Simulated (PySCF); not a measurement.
A PySCF script (with the pyscf-properties extension) for the NMR shieldings of `C=[CH][AlH2-][O+](C)C`, C4H11AlO, on a GFN2-xTB geometry:

```python
import basis_set_exchange as bse
import numpy as np
from pyscf import gto, dft
from pyscf.prop import nmr

atoms = """
C     2.873159   -0.477616    0.078099
C     2.020542    0.228186   -0.668013
Al    0.545498    1.217765    0.256110
O    -0.941537    0.042397    0.002317
C    -1.038805   -1.220557   -0.614699
C    -2.147518    0.503721    0.568006
H     3.763926   -0.964544   -0.304251
H     2.702780   -0.601610    1.140400
H     2.288088    0.309247   -1.727252
H     0.526059    1.205141    1.830296
H    -0.119272    2.485829   -0.398872
H    -1.733888   -1.187471   -1.458776
H    -1.371948   -1.977307    0.101409
H    -0.038719   -1.465871   -0.968958
H    -2.485757   -0.166332    1.363233
H    -1.924661    1.485870    0.986450
H    -2.924945    0.595183   -0.195409
"""
names = dict.fromkeys(["C", "Al", "O", "H"], "pcSseg-1")
basis = {el: gto.basis.parse(bse.get_basis(n, elements=[el], fmt="nwchem")) for el, n in names.items()}
mol = gto.M(atom=atoms, basis=basis, charge=0, verbose=0)
mf = dft.RKS(mol, xc="PBE0")
mf.grids.level = 2
mf.grids.alignment = dft.numint.BLKSIZE   # the property module wants whole blocks of grid points
mf.conv_tol = 1e-9
mf.kernel()

calc = nmr.RKS(mf)   # GIAO
C = mf.mo_coeff
Co = C[:, mf.mo_occ > 0]
resp = mf.gen_response(singlet=True, hermi=2)
def vind(x):   # induced exchange potential for any number of trial vectors
    d = np.einsum("pi,xij,qj->xpq", C, 2 * x.reshape(-1, C.shape[1], Co.shape[1]), Co, optimize=True)
    return np.einsum("xpq,pi,qj->xij", resp(d - d.transpose(0, 2, 1)), C, Co, optimize=True).ravel()
mo1, _ = nmr.rhf.solve_mo1(calc, with_cphf=vind)
sigma = calc.kernel(mo1)
for i, s in enumerate(sigma):   # ppm
    print("%2d %-2s %9.2f" % (i, mol.atom_pure_symbol(i), np.trace(s) / 3))
```

Q: What are the results?

A: 
```
 0 C      36.35
 1 C      29.43
 2 Al    408.30
 3 O     343.20
 4 C     125.84
 5 C     124.70
 6 H      24.83
 7 H      25.28
 8 H      24.62
 9 H      27.51
10 H      27.40
11 H      28.39
12 H      28.47
13 H      27.13
14 H      28.35
15 H      27.10
16 H      28.33
```

These numbers come from an equivalent density-fitted implementation of the same equations, which agrees with the script to about 0.01 ppm for H and up to a few tenths of a ppm for heavy atoms, so last digits may differ.

Size and cost of the density-fitted run: 164 basis functions, 16 s wall time on 1 thread of an Intel Xeon 6975P-C, shared host; peak memory 0.73 GiB.
